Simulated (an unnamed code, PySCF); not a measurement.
Gas-phase reaction 2 R1 → P1, each structure at its B3LYP-D3(BJ)/def2-TZVP stationary point, reached from a drawn start (curvature not checked).
P1, H4O2 (SMILES O.O) (charge 0, multiplicity 1):
```xyz
6

O     -1.1775    -0.3770     0.1376
H     -1.6425     0.2889     0.6561
H     -1.1697    -1.1725     0.6812
O      1.5635     0.5002    -0.1893
H      0.6395     0.2038    -0.1627
H      1.7868     0.5567    -1.1229
```
R1, H2O (SMILES O) (charge 0, multiplicity 1):
```csv
atom,x (Å),y (Å),z (Å)
O,0.0000,0.0000,0.3896
H,0.0000,0.7650,-0.1949
H,0.0000,-0.7650,-0.1949
```

P less R. No zero-point or thermal terms. One arrangement of each flexible species, with no search for the lowest. No counterpoise correction.

Cores are frozen in the correlated methods. CBS(a, b) extrapolates the correlation energy as X⁻³ and adds the Hartree–Fock energy of set b.

The values were computed with the unnamed code (Gaussian basis) for Hartree–Fock, density functionals and correlated methods; PySCF for the D3/D4 terms. No computed number here is a measurement.

```json
[
 {"level": "revPBE-D4/def2-TZVPPD", "reaction energy (kcal/mol)": "-4.55"},
 {"level": "r2SCAN/def2-TZVPPD", "reaction energy (kcal/mol)": "-5.17"},
 {"level": "B3LYP-D3(BJ)/def2-TZVPPD", "reaction energy (kcal/mol)": "-5.18"},
 {"level": "BHLYP-D4/def2-TZVPPD", "reaction energy (kcal/mol)": "-5.29"},
 {"level": "CAM-B3LYP/def2-TZVPPD", "reaction energy (kcal/mol)": "-5.25"},
 {"level": "CAM-B3LYP-D3(BJ)/def2-TZVPPD", "reaction energy (kcal/mol)": "-5.56"},
 {"level": "B2PLYP/def2-TZVPPD", "reaction energy (kcal/mol)": "-4.79"},
 {"level": "CCSD(T)/aug-cc-pVDZ", "reaction energy (kcal/mol)": "-5.29"},
 {"level": "CCSD(T)/CBS(aug-cc-pVTZ, aug-cc-pVQZ)", "reaction energy (kcal/mol)": "[?]"}
]
```

Complete the blanks.


- CCSD(T)/CBS(aug-cc-pVTZ, aug-cc-pVQZ), reaction energy (kcal/mol): -5.02

The unnamed code is a program for electronic structure.
